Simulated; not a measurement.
Consider the redistribution: `[CH3][Al]([SiH3])[Br]` + `[F][Zn][CH2]Cl` → `[CH3][Al]([Cl])[Br]` + `[F][Zn][CH2][SiH3]`.

Computed with an electronic-structure code on PBE0-D4/def2-TZVP structures; ΔE is electronic, products minus reactants. CCSD(T)/CBS is the MP2 limit (def2-TZVPP, def2-QZVPP) plus CCSD(T) − MP2 in def2-TZVPP, frozen cores. Functionals use def2-TZVPP. For Br outer-core shells are correlated without core-valence functions, which leaves a few kJ/mol of doubt a bond. Scalar relativity is left out up to krypton. One conformer a species, not always the lowest.

`[CH3][Al]([SiH3])[Br]`:

Z-matrix (Å, degrees):
```
C
Al 1 1.943
H 1 1.095 2 110.5
H 1 1.095 2 110.5 3 -117.7
H 1 1.092 2 112.4 3 121.2
Si 2 2.450 1 125.2 3 58.6
Br 2 2.272 1 118.2 3 -121.4
H 6 1.492 2 110.5 1 -59.0
H 6 1.488 2 112.6 1 180.0
H 6 1.492 2 110.4 1 59.0
```

`[F][Zn][CH2]Cl`:

Cartesian coordinates in Å:
```
F -1.006 -0.631 2.730
Zn -0.353 -0.316 1.139
C 0.345 0.049 -0.619
Cl -0.682 1.288 -1.404
H 0.336 -0.832 -1.259
H 1.360 0.442 -0.587
```

`[CH3][Al]([Cl])[Br]`:

Cartesian coordinates in Å:
```
C 0.089 -0.736 -0.652
Al -0.076 0.713 0.612
Cl 0.757 2.589 0.213
Br -1.158 0.489 2.570
H -0.398 -1.644 -0.293
H -0.357 -0.456 -1.610
H 1.143 -0.956 -0.841
```

`[F][Zn][CH2][SiH3]`:

Cartesian coordinates in Å:
```
F -2.286 -1.767 -2.167
Zn -0.914 -1.011 -1.381
C 0.589 -0.187 -0.528
Si 0.162 0.669 1.073
H 1.340 -0.963 -0.349
H 1.021 0.531 -1.233
H -0.855 1.731 0.837
H 1.353 1.302 1.703
H -0.411 -0.305 2.043
```

```
                species  PBE-D4 energy (Eh)
`[CH3][Al]([SiH3])[Br]`         -3147.16296
       `[F][Zn][CH2]Cl`         -2378.25449
  `[CH3][Al]([Cl])[Br]`         -3316.12134
   `[F][Zn][CH2][SiH3]`         -2209.38093
```

Task: Work out ΔE.

Result: ΔE = (-3316.12134) + (-2209.38093) − (-3147.16296) − (-2378.25449) = -0.08482 Eh = -2.31 eV. CCSD(T)/CBS gives -2.57 eV.

Largest T1 diagnostic among the species: 0.015.

From PBE to PBE0 (25 % exact exchange), in def2-TZVPP and without D4, ΔE moves by −0.12 eV.

Wall times of runs on species here (6 to 10 atoms): PBE-D4/def2-TZVPP single point (4 runs), 1.8 to 4.3 s each; PBE0-D4/def2-TZVPP single point (4 runs), 2.2 to 6.5 s each; PBE0-D4/def2-TZVP relaxation (4 runs), 14 to 33 s each; MP2/def2-QZVPP single point (2 runs), 23 to 31 s each; PBE0-D4/def2-TZVP vibrational analysis (2 runs), 62 s to 3.4 min each; CCSD(T)/def2-TZVPP single point (2 runs), 2.7 to 2.8 min each. They ran on 2 to 4 threads of Arm Neoverse V1 or Arm Neoverse V2 (where recorded). Some hosts were shared, and the program was a development build.
